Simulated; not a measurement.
Mulliken charges of C₂H₆BN (`CC1BN1`) from r2SCAN/def2-TZVPP (PBE0-D4/def2-TZVP geometry).

```json
{"atom": "C1", "x (Å)": "-0.872", "y (Å)": "0.715", "z (Å)": "-0.585", "charge (e)": "-0.122"}
{"atom": "C2", "x (Å)": "-0.194", "y (Å)": "-0.495", "z (Å)": "0.003", "charge (e)": "0.064"}
{"atom": "B3", "x (Å)": "0.729", "y (Å)": "-0.452", "z (Å)": "1.264", "charge (e)": "-0.063"}
{"atom": "N4", "x (Å)": "1.273", "y (Å)": "-0.528", "z (Å)": "0.038", "charge (e)": "-0.206"}
{"atom": "H5", "x (Å)": "-0.848", "y (Å)": "0.709", "z (Å)": "-1.680", "charge (e)": "0.033"}
{"atom": "H6", "x (Å)": "-1.922", "y (Å)": "0.746", "z (Å)": "-0.281", "charge (e)": "0.040"}
{"atom": "H7", "x (Å)": "-0.398", "y (Å)": "1.640", "z (Å)": "-0.244", "charge (e)": "0.032"}
{"atom": "H8", "x (Å)": "-0.661", "y (Å)": "-1.439", "z (Å)": "-0.288", "charge (e)": "0.040"}
{"atom": "H9", "x (Å)": "0.969", "y (Å)": "-0.379", "z (Å)": "2.421", "charge (e)": "0.012"}
{"atom": "H10", "x (Å)": "2.006", "y (Å)": "-0.569", "z (Å)": "-0.645", "charge (e)": "0.171"}
```

Task: By hand: the dipole of these point charges (1 e Å = 4.8032 D).

Result: Σ q r = (-0.004, -0.035, -0.183) e Å, of length 0.186 e Å = 0.89 D.

Task: How does the dipole of the full density compare? (Best estimate.)

Result: Computed: (0.125, -0.010, -0.192) e Å, 1.10 D; the point charges give 0.81 times that, at 35° from its direction.

Point charges leave out the atoms' own dipoles, such as those of lone pairs, and Mulliken's split depends on the basis, so the two needn't agree.

Wall times of runs on this molecule (10 atoms): PBE0-D4/def2-TZVPP single point, 2.8 s; PBE0-D4/def2-TZVP relaxation, 19 s; PBE0-D4/def2-TZVP vibrational analysis, 2.2 min. They ran on 2 threads of Arm Neoverse V1. The hosts were shared, and the program was a development build.
